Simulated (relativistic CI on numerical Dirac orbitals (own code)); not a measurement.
**Ds²⁵⁺: q coefficients and field-shift factors**

Calculated at this level of theory: Dirac-Coulomb-Breit CI, KLI orbitals optimised for each configuration, derivatives by finite differences, unscaled Slater integrals, QED left out (own radial code, finite nucleus).

Configuration list (outside the closed core [Xe] 4f14 5d10): 5f⁵6s², 5f³6s²6p7s, 5f³6s²7s², 5f⁵7s². The list is cut by size and lacks configurations that can hold low levels.

With x = (α/α₀)² − 1 an excitation energy changes as ω = ω₀ + qx; K = 2q/ω₀ is the relative enhancement. Terms are leading LS components, so labels can repeat. The field-shift factor is F = δν/δ⟨r²⟩ for the transition from the lowest level.

Lowest level 5f⁵6s² ⁴G°5/2.

```tsv
Level	ω₀ (cm⁻¹)	q (cm⁻¹)	F (GHz/fm²)
5f⁵6s² ⁶H°7/2	37580.1	43680	34.5
5f⁵6s² ⁶H°5/2	43573.0	41060	33.6
5f⁵6s² ⁶F°3/2	46622.3	41750	34.5
5f⁵6s² ⁶F°1/2	52266.6	45640	37.9
5f⁵6s² ⁶H°9/2	56829.0	51830	42.7
5f⁵6s² ²L°15/2	60290.0	39300	35.1
5f⁵6s² ⁶H°11/2	64283.6	47710	41.1
5f⁵6s² ⁶F°7/2	67262.2	55600	46.7
5f⁵6s² ⁴I°13/2	67716.0	45690	40.3
5f⁵6s² ⁶F°9/2	78027.9	54400	47.4
5f⁵6s² ⁶F°5/2	85737.6	56100	49.6
5f⁵6s² ⁴G°11/2	89256.8	58320	51.7
5f⁵6s² ⁴I°9/2	94675.8	75940	64.1
5f⁵6s² ⁶H°5/2	94966.0	79430	66.5
5f⁵6s² ⁴P°3/2	97288.4	56380	51.4
5f⁵6s² ⁴M°15/2	99210.1	85150	71.1
5f⁵6s² ⁴F°3/2	99278.1	75380	64.5
5f⁵6s² ⁴K°11/2	99804.5	82300	69.2
5f⁵6s² ⁶H°13/2	102116.3	86800	72.6
5f⁵6s² ²P°1/2	103667.4	77530	66.4
5f⁵6s² ⁴H°7/2	106296.9	72540	63.5
5f⁵6s² ⁴M°17/2	107829.9	82050	70.4
5f⁵6s² ⁴G°7/2	111076.4	83630	71.6
```

At this charge energies of transitions that change n are usually good to better than 1 %, and those within a shell (Δn = 0) to a few per cent. Terms inside the open d or f shell come out 10 to 20 % too wide with unscaled integrals.

(1) Which transition from the lowest level has the largest |K|?

Results:

(1) 5f⁵6s² ⁶H°7/2 at 37580.1 cm⁻¹, K = 2.32.
